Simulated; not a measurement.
Geometry (Å), basis def2-TZVP:
```xyz
6

Si    -0.46316    -0.10367    -0.04247
As     1.63930    -0.40693    -0.59474
H     -1.36209    -0.94490    -0.90030
H     -1.09395     1.26271    -0.16476
H     -0.95971    -0.45408     1.34494
H      2.17886     0.64738     0.36715
```

Output of a run of the program:

```
WARN dft: RAYON_NUM_THREADS=1 ignored (pool sized by the plan → 1); use --threads N
Functional definition: B3LYP
integrals: 0.04 GiB planned
853 factors; their error is unknown
mean field: 0.35 GiB planned
mean field evaluation 1: about -68786.3632 eV, gradient 1.8e1 eV
mean field evaluation 2: about -68786.5776 eV, gradient 1.4e1 eV
mean field evaluation 4: about -68786.7949 eV, gradient 5.3e-1 eV
mean field evaluation 8: about -68787.0221 eV, gradient 3.3e-1 eV
mean field evaluation 16: about -68787.0222 eV, gradient 3.3e-5 eV
mean field -68787.02216441 eV, -2527.8764390240 hartree, gradient 3.3e-5 eV, S^2 0.000000; 0 other end points of the search recorded, 0 dependent functions left out
the calculation of the forces begins
reference -68787.02239278 eV, -2527.8764474164 hartree; 26, 26 occupied and 83, 83 virtual orbitals, 853 factors
relax step   1: F+E_penalty+E_count = -68787.23649473 eV  Δ(F+E_penalty+E_count) = +0.000e0 eV  max|allowed force component| = 1.409e0 eV/Å  Δτ_max = 0.0000 Å  (26 SCF iters, accepted)
these checks for a lower state are left out or cut short: starts, cluster_reference, orbital_swaps, neighbouring_geometries, increment
integrals: 0.04 GiB planned
853 factors; their error is unknown
mean field: 0.35 GiB planned
mean field -68787.09751581 eV, -2527.8792081367 hartree, gradient 2.1e-5 eV, S^2 0.000000; 0 other end points of the search recorded, 0 dependent functions left out
the calculation of the forces begins
reference -68787.09774570 eV, -2527.8792165852 hartree; 26, 26 occupied and 83, 83 virtual orbitals, 853 factors
relax step   2: F+E_penalty+E_count = -68787.30974505 eV  Δ(F+E_penalty+E_count) = -7.325e-2 eV  max|allowed force component| = 3.121e-1 eV/Å  Δτ_max = 0.0657 Å  (30 SCF iters, accepted)
these checks for a lower state are left out or cut short: starts, cluster_reference, orbital_swaps, neighbouring_geometries, increment
integrals: 0.04 GiB planned
853 factors; their error is unknown
mean field: 0.35 GiB planned
mean field -68787.10692753 eV, -2527.8795540110 hartree, gradient 1.4e-5 eV, S^2 0.000000; 0 other end points of the search recorded, 0 dependent functions left out
the calculation of the forces begins
reference -68787.10715809 eV, -2527.8795624839 hartree; 26, 26 occupied and 83, 83 virtual orbitals, 853 factors
relax step   3: F+E_penalty+E_count = -68787.31761113 eV  Δ(F+E_penalty+E_count) = -7.866e-3 eV  max|allowed force component| = 6.286e-2 eV/Å  Δτ_max = 0.0559 Å  (31 SCF iters, accepted)
these checks for a lower state are left out or cut short: starts, cluster_reference, orbital_swaps, neighbouring_geometries, increment
integrals: 0.04 GiB planned
853 factors; their error is unknown
mean field: 0.35 GiB planned
mean field evaluation 32: about -68786.8842 eV, gradient 5.8e-4 eV
mean field -68787.10771271 eV, -2527.8795828659 hartree, gradient 1.3e-5 eV, S^2 0.000000; 0 other end points of the search recorded, 0 dependent functions left out
the calculation of the forces begins
reference -68787.10794308 eV, -2527.8795913317 hartree; 26, 26 occupied and 83, 83 virtual orbitals, 853 factors
relax step   4: F+E_penalty+E_count = -68787.31878203 eV  Δ(F+E_penalty+E_count) = -1.171e-3 eV  max|allowed force component| = 1.605e-2 eV/Å  Δτ_max = 0.0186 Å  (31 SCF iters, accepted)
these checks for a lower state are left out or cut short: starts, cluster_reference, orbital_swaps, neighbouring_geometries, increment
integrals: 0.04 GiB planned
853 factors; their error is unknown
mean field: 0.35 GiB planned
mean field -68787.10781696 eV, -2527.8795866969 hartree, gradient 1.3e-5 eV, S^2 0.000000; 0 other end points of the search recorded, 0 dependent functions left out
the calculation of the forces begins
reference -68787.10804737 eV, -2527.8795951643 hartree; 26, 26 occupied and 83, 83 virtual orbitals, 853 factors
relax step   5: F+E_penalty+E_count = -68787.31898139 eV  Δ(F+E_penalty+E_count) = -1.994e-4 eV  max|allowed force component| = 2.704e-2 eV/Å  Δτ_max = 0.0120 Å  (31 SCF iters, accepted)
these checks for a lower state are left out or cut short: starts, cluster_reference, orbital_swaps, neighbouring_geometries, increment
integrals: 0.04 GiB planned
853 factors; their error is unknown
mean field: 0.35 GiB planned
mean field -68787.10822250 eV, -2527.8796016003 hartree, gradient 1.3e-5 eV, S^2 0.000000; 0 other end points of the search recorded, 0 dependent functions left out
the calculation of the forces begins
reference -68787.10845280 eV, -2527.8796100635 hartree; 26, 26 occupied and 83, 83 virtual orbitals, 853 factors
relax step   6: F+E_penalty+E_count = -68787.31943285 eV  Δ(F+E_penalty+E_count) = -4.515e-4 eV  max|allowed force component| = 2.565e-3 eV/Å  Δτ_max = 0.0280 Å  (31 SCF iters, accepted)
these checks for a lower state are left out or cut short: starts, cluster_reference, orbital_swaps, neighbouring_geometries, increment
integrals: 0.04 GiB planned
853 factors; their error is unknown
mean field: 0.35 GiB planned
mean field -68787.10824799 eV, -2527.8796025369 hartree, gradient 1.3e-5 eV, S^2 0.000000; 0 other end points of the search recorded, 0 dependent functions left out
the calculation of the forces begins
reference -68787.10847821 eV, -2527.8796109973 hartree; 26, 26 occupied and 83, 83 virtual orbitals, 853 factors
relax step   7: F+E_penalty+E_count = -68787.31946865 eV  Δ(F+E_penalty+E_count) = -3.579e-5 eV  max|allowed force component| = 2.160e-3 eV/Å  Δτ_max = 0.0120 Å  (31 SCF iters, accepted)
these checks for a lower state are left out or cut short: starts, cluster_reference, orbital_swaps, neighbouring_geometries, increment
integrals: 0.04 GiB planned
853 factors; their error is unknown
mean field: 0.35 GiB planned
mean field evaluation 64: about -68787.1082 eV, gradient 1.3e-5 eV
mean field -68787.10824478 eV, -2527.8796024192 hartree, gradient 1.3e-5 eV, S^2 0.000000; 0 other end points of the search recorded, 0 dependent functions left out
the calculation of the forces begins
reference -68787.10847503 eV, -2527.8796108807 hartree; 26, 26 occupied and 83, 83 virtual orbitals, 853 factors
relax step   8: F+E_penalty+E_count = -68787.31945424 eV  Δ(F+E_penalty+E_count) = +1.441e-5 eV  max|allowed force component| = 6.992e-3 eV/Å  Δτ_max = 0.0028 Å  (33 SCF iters, rejected (line search))
these checks for a lower state are left out or cut short: starts, cluster_reference, orbital_swaps, neighbouring_geometries, increment
integrals: 0.04 GiB planned
853 factors; their error is unknown
mean field: 0.35 GiB planned
mean field -68787.10825587 eV, -2527.8796028265 hartree, gradient 1.3e-5 eV, S^2 0.000000; 0 other end points of the search recorded, 0 dependent functions left out
the calculation of the forces begins
reference -68787.10848609 eV, -2527.8796112872 hartree; 26, 26 occupied and 83, 83 virtual orbitals, 853 factors
relax step   9: F+E_penalty+E_count = -68787.31947159 eV  Δ(F+E_penalty+E_count) = -2.948e-6 eV  max|allowed force component| = 1.472e-4 eV/Å  Δτ_max = 0.0008 Å  (33 SCF iters, accepted)
integrals: 0.04 GiB planned
853 factors; their error is unknown
mean field: 0.35 GiB planned
mean field -68787.10825587 eV, -2527.8796028265 hartree, gradient 1.3e-5 eV, S^2 0.000000; 1 other end points of the search recorded, 0 dependent functions left out
the calculation of the forces begins
reference -68787.10848609 eV, -2527.8796112872 hartree; 26, 26 occupied and 83, 83 virtual orbitals, 853 factors
Total energy: -68787.31970182 eV, -2527.8873733220 hartree
Atom 0 at    -0.494743    -0.088970    -0.037488 Å, force     0.000018     0.000146    -0.000019 eV/Å
Atom 1 at     1.701934    -0.397152    -0.647647 Å, force    -0.000147    -0.000018     0.000010 eV/Å
Atom 2 at    -1.374728    -0.959236    -0.893102 Å, force     0.000013    -0.000024     0.000004 eV/Å
Atom 3 at    -1.134175     1.273874    -0.186758 Å, force     0.000043    -0.000117     0.000010 eV/Å
Atom 4 at    -0.944453    -0.441841     1.363136 Å, force     0.000041    -0.000003    -0.000046 eV/Å
Atom 5 at     2.185418     0.613848     0.411672 Å, force     0.000033     0.000016     0.000041 eV/Å
Dipole moment:     0.120577    -0.025901    -0.043424 e Å
```

Problem. Write an input that produces this run.

Solution. This is not unique; one that fits is 
Input:
```yaml
crystal:
  periodic: [false, false, false]
  atoms:
    - {symbol: Si, position_ang: [-0.46315788, -0.10366908, -0.04247366]}
    - {symbol: As, position_ang: [1.63929827, -0.40692579, -0.59474031]}
    - {symbol: H, position_ang: [-1.36209020, -0.94489605, -0.90030328]}
    - {symbol: H, position_ang: [-1.09394511, 1.26271122, -0.16475999]}
    - {symbol: H, position_ang: [-0.95970716, -0.45408123, 1.34493938]}
    - {symbol: H, position_ang: [2.17885567, 0.64738319, 0.36715095]}
basis:
  gaussian:
    orbitals: def2-TZVP
hamiltonian:
  xc: b3lyp
  dispersion: d3bj
total_charge: -1
relax: {f_tol: 0.002, max_steps: 150}
```
